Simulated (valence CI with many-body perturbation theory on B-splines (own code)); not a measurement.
E1 line list for Hs XCVI

Method: configuration interaction combined with many-body perturbation theory (CI+MBPT): three valence electrons over a frozen Dirac-Fock core [Ne], radial functions for each j: 11 s, 11 p, 9 d, 7 f, 5 g, 2 h, 1 i, with the one-electron correlation potential Σ1 (screened to all orders), the two-electron term Σ2, the three-electron term Σ3, Breit, model QED; selected single and double excitations, second order for the rest (own B-spline code, finite nucleus).

No measured spectrum was set against this ion. As an estimate, large intervals hold to a few tenths of a per cent, small ones and those within an open d or f shell to about a per cent.

Lines 1 to 50 of 245 in falling wavelength, among levels below 53631 × 10³ cm⁻¹, chosen from the strongest by gf and those to the six lowest levels. Wavelengths and rates use the calculated energies. Electric multipoles are in the length gauge, E1 and E2 with the static RPA response of the core. Weak lines are less certain than strong ones. Lines between different terms over intervals too small for the method are left out, as are lines whose strength nearly cancels. The highest levels of a list are the least certain.

Levels are named by their leading jj configuration (3d3/2^4 stands for four electrons in 3d with j = 3/2), which in mixed levels can hold well under half, so a name can repeat and another be missing. Letters in brackets count levels of one name in rising energy.

```
λ vac (nm)                          Upper                          Lower   A (s⁻¹)  log gf  Branch %
     4.744     (3s 3p1/2 3p3/2) J=3/2 [a]             (3s^2 3p3/2) J=3/2  4.00e+09   -2.27       0.5
     4.602      (3p1/2 3p3/2 3d5/2) J=9/2     (3s 3p3/2 3d5/2) J=7/2 [b]  2.00e+10   -1.20       0.1
     4.358     (3s 3p1/2 3d3/2) J=3/2 [a]     (3s 3p1/2 3p3/2) J=3/2 [b]  3.37e+09   -2.42       2.7
     4.242         (3s 3p1/2 3p3/2) J=5/2             (3s^2 3p3/2) J=3/2  4.08e+10   -1.18      80.8
     4.223         (3s 3p1/2 3d5/2) J=7/2             (3s^2 3d5/2) J=5/2  5.64e+10   -0.92       2.6
     4.128     (3s 3d3/2 3d5/2) J=7/2 [b]     (3s 3p3/2 3d5/2) J=5/2 [b]  3.26e+10   -1.18       0.0
     4.125      (3p1/2 3p3/2 3d3/2) J=7/2     (3s 3p3/2 3d3/2) J=5/2 [b]  3.51e+10   -1.15       0.0
     4.047     (3s 3p1/2 3d3/2) J=3/2 [a]         (3s 3p1/2 3p3/2) J=5/2  3.42e+09   -2.47       2.7
     4.002  (3p1/2 3p3/2 3d5/2) J=5/2 [a]     (3s 3p3/2 3d5/2) J=3/2 [a]  5.09e+10   -1.13       0.2
     3.993      (3p1/2 3p3/2 3d3/2) J=7/2         (3s 3p3/2 3d3/2) J=7/2  4.22e+10   -1.09       0.0
     3.986     (3s 3p1/2 3d5/2) J=5/2 [b]             (3s^2 3d5/2) J=5/2  4.71e+10   -1.17       2.0
     3.947     (3s 3p1/2 3p3/2) J=3/2 [b]             (3s^2 3p3/2) J=3/2  6.53e+10   -1.21       0.5
     3.936         (3s 3p1/2 3d5/2) J=3/2             (3s^2 3d5/2) J=5/2  6.38e+10   -1.23       1.4
     3.915             (3s 3p1/2^2) J=1/2             (3s^2 3p1/2) J=1/2  1.05e+11   -1.32     100.0
     3.898         (3s 3p1/2 3d3/2) J=5/2     (3s 3p1/2 3p3/2) J=3/2 [b]  3.05e+10   -1.38      34.5
     3.852     (3s 3p3/2 3d3/2) J=5/2 [a]             (3s 3p3/2^2) J=5/2  5.32e+10   -1.15       0.2
     3.835          (3p1/2^2 3p3/2) J=3/2     (3s 3p1/2 3p3/2) J=3/2 [b]  9.31e+10   -1.09       1.3
     3.807  (3p1/2 3p3/2 3d3/2) J=5/2 [a]     (3s 3p3/2 3d3/2) J=5/2 [a]  7.39e+10   -1.02       0.2
     3.791          (3p1/2^2 3d5/2) J=5/2         (3s 3p1/2 3d5/2) J=3/2  7.64e+10   -1.01       3.2
     3.774  (3p1/2 3p3/2 3d5/2) J=3/2 [a]     (3s 3p3/2 3d5/2) J=5/2 [a]  9.80e+10   -1.08       0.2
     3.760     (3s 3d3/2 3d5/2) J=7/2 [a]     (3s 3p3/2 3d5/2) J=7/2 [a]  4.37e+10   -1.13       0.1
     3.747  (3p1/2 3p3/2 3d5/2) J=5/2 [a]     (3s 3p3/2 3d5/2) J=5/2 [a]  4.86e+10   -1.21       0.2
     3.746          (3p1/2^2 3d5/2) J=5/2     (3s 3p1/2 3d5/2) J=5/2 [b]  8.12e+10   -0.99       3.4
     3.676     (3s 3p1/2 3d3/2) J=3/2 [a]     (3s 3p1/2 3p3/2) J=3/2 [a]  2.24e+10   -1.74      17.9
     3.647         (3s 3p1/2 3d3/2) J=5/2         (3s 3p1/2 3p3/2) J=5/2  2.09e+10   -1.60      23.6
     3.640          (3p1/2 3p3/2^2) J=3/2             (3s 3p3/2^2) J=5/2  1.17e+11   -1.03       0.1
     3.635          (3p1/2^2 3d3/2) J=3/2          (3p1/2^2 3p3/2) J=3/2  1.09e+11   -1.06      27.5
     3.628         (3s 3p1/2 3p3/2) J=1/2             (3s^2 3p3/2) J=3/2  7.63e+10   -1.52       0.1
     3.614  (3p1/2 3p3/2 3d5/2) J=5/2 [b]     (3s 3p3/2 3d5/2) J=7/2 [a]  7.76e+10   -1.04       0.1
     3.592          (3p1/2^2 3p3/2) J=3/2         (3s 3p1/2 3p3/2) J=5/2  1.35e+11   -0.98       1.9
     3.589  (3p1/2 3p3/2 3d3/2) J=5/2 [b]         (3s 3p3/2 3d3/2) J=7/2  1.19e+11   -0.86       0.1
     3.580          (3p1/2^2 3d3/2) J=3/2         (3s 3p1/2 3d3/2) J=5/2  1.68e+11   -0.89      42.2
     3.579      (3p1/2 3p3/2 3d5/2) J=7/2         (3s 3p3/2 3d5/2) J=9/2  1.15e+11   -0.75       0.2
     3.558          (3p1/2^2 3d5/2) J=5/2         (3s 3p1/2 3d5/2) J=7/2  1.54e+11   -0.76       6.4
     3.530      (3p1/2 3p3/2 3d5/2) J=9/2         (3s 3p3/2 3d5/2) J=9/2  8.05e+10   -0.82       0.3
     3.466          (3p1/2 3d3/2^2) J=3/2  (3p1/2 3p3/2 3d3/2) J=5/2 [b]  9.49e+10   -1.17       0.1
     3.372         (3s 3p1/2 3d3/2) J=1/2     (3s 3p1/2 3p3/2) J=3/2 [b]  7.41e+09   -2.60       0.0
     3.343         (3s 3p1/2 3d3/2) J=5/2     (3s 3p1/2 3p3/2) J=3/2 [a]  1.03e+08   -3.98       0.1
     3.297          (3p1/2^2 3p3/2) J=3/2     (3s 3p1/2 3p3/2) J=3/2 [a]  2.12e+10   -1.86       0.3
     3.153     (3s 3p1/2 3d3/2) J=3/2 [b]     (3s 3p1/2 3p3/2) J=3/2 [b]  1.76e+09   -2.98       0.0
     3.151             (3s^2 3d3/2) J=3/2             (3s^2 3p3/2) J=3/2  5.35e+08   -3.50       0.0
     2.987     (3s 3p1/2 3d3/2) J=3/2 [b]         (3s 3p1/2 3p3/2) J=5/2  3.89e+10   -1.68       0.0
     2.949         (3s 3p1/2 3d3/2) J=1/2     (3s 3p1/2 3p3/2) J=3/2 [a]  1.36e+10   -2.45       0.0
     2.779     (3s 3p1/2 3d3/2) J=3/2 [b]     (3s 3p1/2 3p3/2) J=3/2 [a]  2.07e+07   -5.02       0.0
     1.657     (3s 3p1/2 3d5/2) J=5/2 [b]             (3s^2 3d3/2) J=3/2  4.39e+11   -0.96      18.8
     1.620          (3p1/2^2 3d5/2) J=5/2     (3s 3p1/2 3d3/2) J=3/2 [b]  4.17e+11   -1.01      17.3
     1.613     (3s 3p3/2 3d5/2) J=3/2 [a]             (3s 3p3/2^2) J=3/2  8.47e+11   -0.88       6.1
     1.611      (3p1/2 3p3/2 3d5/2) J=9/2         (3s 3p3/2 3d3/2) J=7/2  3.07e+11   -0.92       1.3
     1.600  (3p1/2 3p3/2 3d5/2) J=5/2 [a]     (3s 3p3/2 3d3/2) J=5/2 [b]  2.53e+11   -1.23       0.8
     1.561     (3s 3d3/2 3d5/2) J=3/2 [b]     (3s 3p3/2 3d3/2) J=1/2 [b]  8.98e+11   -0.88       0.6
```

(1) How does gf follow from A for the line at 1.613 nm?

Results:

(1) gf = 1.4992 × (2J+1)_upper × A / σ², with σ = 6200436 cm⁻¹ and 2J+1 = 4: gf = 0.132.

The run behind this took 98 s (wall time) on one thread of Arm Neoverse V2. The host was shared, so the time is rough.
